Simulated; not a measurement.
Consider the redistribution: `C[NH][GaH][CH3]` + `S[SiH2][GeH3]` → `[CH3][GaH][SiH2]S` + `C[NH][GeH3]`.

Program: an electronic-structure code. Geometries: PBE0-D4/def2-TZVP. ΔE: electronic, gas phase. CCSD(T)/CBS adds triple-zeta CCSD(T) − MP2 to the extrapolated MP2 energy (def2 sets, frozen cores). Functionals use def2-TZVPP. B3LYP here is the variant with VWN-RPA as its local correlation; programs differ in this. For Ga, Ge outer-core shells are correlated without core-valence functions, which leaves a few kJ/mol of doubt a bond. Scalar relativity is left out up to krypton. Each species was taken in one conformer, which may not be the lowest. Close contacts that the SMILES don't draw, and that count in the energies: S···Ga 2.84 Å in `[CH3][GaH][SiH2]S`.

Q: Is it downhill or uphill in electronic energy at CCSD(T)/CBS, and by how much? (Estimate.)

A: The calculation gave: Uphill: ΔE = +0.67 eV.

Q: What do these levels give: r2SCAN-D4, PBE0-D4, B2PLYP, r2SCAN, PBE0, B3LYP? (Best estimate.)

A: Computed: r2SCAN-D4 0.61, PBE0-D4 0.60, B2PLYP 0.67, r2SCAN 0.62, PBE0 0.61, B3LYP 0.68 eV.

Largest T1 diagnostic among the species: 0.013.

In def2-TZVPP, CCSD(T) changes the Hartree–Fock value by −0.08 eV (the triples alone add −0.03 eV) and MP2 changes it by −0.08 eV. The D4 term adds −0.04 eV with B3LYP and −0.02 eV with PBE0; it sums over pairs of atoms, weighted by their polarisabilities, and B3LYP, whose exchange is more repulsive, gets the larger term.

Wall times of runs on species here (9 to 12 atoms): PBE0-D4/def2-TZVPP single point (4 runs), 2.5 to 8.5 s each; r2SCAN-D4/def2-TZVPP single point (4 runs), 3.4 to 13 s each; CCSD(T)/def2-TZVPP single point (4 runs), 2.1 to 3.4 min each; PBE0-D4/def2-TZVP vibrational analysis (3 runs), 2.4 to 4.4 min each. They ran on 2 to 4 threads of various AMD EPYC and Arm Neoverse processors (where recorded). Some hosts were shared, so the times are rough. The program was a development build.
